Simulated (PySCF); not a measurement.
The numbers below are computed, except where a source is named.
# CH3OZn

The system: CH3OZn, a small molecule (built as: end group CH2); neutral, doublet. The structure, one conformer, was relaxed in the gas phase by PBE0-D3(BJ)/def2-SVP. No frequency run checks that it is a minimum.

SMILES: [CH2][Zn][OH]

```xyz
6

O     1.161   -0.732    1.794
Zn    0.237   -0.204    0.376
C    -0.794    0.228   -1.155
H     1.668   -0.053    2.249
H    -0.843    1.233   -1.593
H    -1.407   -0.504   -1.695
```
Atoms count from 1 in this order.

EPR values by unrestricted PBE0, IGLO-III on C O, def2-TZVP-core on Zn, pcH-1 on H (-core: s and p functions uncontracted, three tight s functions added).

**Question.** Predict g and the largest hyperfine couplings. Where does the spin sit?

**Answer.** g = 1.9990, 2.0024, 2.0029. The spin sits on C3 (111 %, bonded to 1 Zn + 2 H) by Mulliken populations.
| atom | isotope | isotropic (MHz) | dipolar, principal values (MHz) |
| --- | --- | --- | --- |
| C3 | 13C | 79.6 | -72.8, -71.3, 144.1 |
| H5 | 1H | -62.3 | -36.2, 0.2, 36.0 |
| H6 | 1H | -62.0 | -36.2, 0.2, 36.0 |
| Zn2 | 67Zn | -60.1 | -6.1, -1.4, 7.5 |
| O1 | 17O | 0.9 | -4.7, 1.2, 3.5 |
| H4 | 1H | -0.8 | -1.1, -0.9, 2.0 |

**Question.** How do the isotropic couplings move with BHandHLYP?

**Answer.** C3 79.6 to 105.0 MHz, H5 -62.3 to -63.6 MHz, H6 -62.0 to -63.4 MHz, Zn2 -60.1 to -62.6 MHz.

Hyperfine couplings lack scalar relativity, which matters from Cu on.

Time and hardware: of two timed runs behind this (inputs of 6 atoms), the shorter took 68 s of wall time and the longer 69 s, on one thread of Arm Neoverse N1. The hosts were shared with other jobs.
